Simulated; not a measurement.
Harmonic frequencies (cm⁻¹) at PBE0-D4/def2-TZVP from the program: 16, 26, 56, 123, 130, 131, 142, 142, 394, 431, 432, 497, 506, 506, 523, 532, 535, 648, 1177, 1178, 1183, 1413, 1416, 1417, 1420, 1421, 1421, 3006, 3006, 3009, 3084, 3086, 3086, 3099, 3100, 3102.

Problem. Which molecule is it?
A. `[NH2][Hf]([OH])([OH])[F]`
B. `O=C=[N][Hf]([OH])([OH])[OH]`
C. `[CH3][Hf]([CH3])([CH3])[F]`
D. `C[O][Hf]([SH])([Cl])[Cl]`

Solution. C.

Wall-clock times of runs on species here: PBE0-D4/def2-TZVP vibrational analysis (4 runs), 2 to 4.1 min each. They ran on 2 to 4 threads of AMD EPYC 9R45 or Arm Neoverse V1 (where recorded), plus one NVIDIA H100 GPU for one of the runs. Some shared hosts and GPUs; development build.
